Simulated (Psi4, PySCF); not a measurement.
How RKS-B3LYP/6-31G* and SAPT0 compare on the interaction energy at the lowest point of the other level's approach curve of weakly bound pairs.

Values in kJ/mol, from Psi4 and PySCF. Where two bases are given, the first is that of RKS-B3LYP/6-31G*. SAPT0 is a level with its own limits. RKS-B3LYP/6-31G* carries no counterpoise correction, SAPT0 does. The orientations were chosen at GFN2-xTB, which favours that level's own wells.

```
system                                         basis  RKS-B3LYP/6-31G*  SAPT0  RKS-B3LYP/6-31G* − SAPT0
------------------------------  --------------------  ----------------  -----  ------------------------
ClCl.[SiH4] singlet             6-31G* / jun-cc-pVDZ              -0.5   -1.6                       1.1
C#C.FF singlet                  6-31G* / jun-cc-pVDZ               0.2   -0.3                       0.5
C=C.FC(F)F singlet              6-31G* / jun-cc-pVDZ              -6.9   -7.3                       0.4
CF.[SiH3]Cl singlet             6-31G* / jun-cc-pVDZ              -2.8   -3.2                       0.4
F[Si](F)(F)F.O singlet          6-31G* / jun-cc-pVDZ             -22.7  -13.5                      -9.2
FB(F)F.N#N singlet              6-31G* / jun-cc-pVDZ              -3.3   -2.1                      -1.3
C1CC1.O=S=O singlet             6-31G* / jun-cc-pVDZ              -4.6   -8.2                       3.6
FB(F)F.FC(F)F singlet           6-31G* / jun-cc-pVDZ             -13.9   -7.1                      -6.8
CCC.c1ccncc1 singlet            6-31G* / jun-cc-pVDZ              -0.3   -8.3                       8.0
[C-]#[O+].[SiH3][SiH3] singlet  6-31G* / jun-cc-pVDZ              -1.3   -1.3                       0.0
```

Task: What do these rows say about the size and sign of the difference from SAPT0?

Result: The mean difference from SAPT0 is -0.3 kJ/mol (median 0.4) and the mean absolute one 3.1 kJ/mol (median 1.2); RKS-B3LYP/6-31G* lies above in 7 and below in 3 of 10 cases. It is closest for [C-]#[O+].[SiH3][SiH3] singlet (0.0), CF.[SiH3]Cl singlet (0.4), C=C.FC(F)F singlet (0.4) and furthest off for F[Si](F)(F)F.O singlet (-9.2), CCC.c1ccncc1 singlet (8.0), FB(F)F.FC(F)F singlet (-6.8).
